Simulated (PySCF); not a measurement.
C2H3O (SMILES [CH]1CO1), doublet, geometry from GFN2-xTB; CCSD/3-21G run with PySCF.

Starting point, a job that works:

Input for PySCF:
```python
from pyscf import gto, scf, cc

mol = gto.M(
    atom='''
C 
O  1 1.353182
C  2 1.427213 1 62.648016
H  1 1.074110 2 122.614621 3 122.984410
H  3 1.085445 2 114.680532 1 -112.715855
H  3 1.082650 5 115.688094 2 137.568304
''',
    basis='3-21g',
    spin=1,
    verbose=3,
)

mf = scf.UHF(mol)
mf.kernel()

mycc = cc.CCSD(mf)
mycc.kernel()
print('E(CCSD) = %.10f' % mycc.e_tot)
mf.analyze()
```

It converges to -151.66058 Eh.

Edit:
```diff
 C  2 1.427213 1 62.648016
-H  1 1.074110 2 122.614621 3 122.984410
+H  6 1.074110 2 122.614621 3 122.984410
 H  3 1.085445 2 114.680532 1 -112.715855
```

Q: What happens when this is run?

A: Row 4 of the Z-matrix refers to an atom that comes later. The run stops with an error: `IndexError: list index out of range`.

Edit:
```diff
     basis='3-21g',
-    spin=1,
+    spin=3,
 )
```

Q: Predict the outcome of the edited job.

A: The spin was typed as 3, another state of the same parity. The run doesn't converge: `SCF not converged.`.

Edit:
```diff
     basis='3-21g',
-    spin=1,
 )
```

Q: Predict the outcome of the edited job.

A: spin was left out for an open shell. The run stops with an error: `RuntimeError: Electron number 23 and spin 0 are not consistent`.

Edit:
```diff
     spin=1,
+    max_memory=4,
 )
```

Q: Predict the outcome of the edited job.

A: max_memory was typed in GB, but PySCF reads MB. The program accepts it and gives the same energy as the correct input, -151.66058 Eh, so here the slip does no harm.
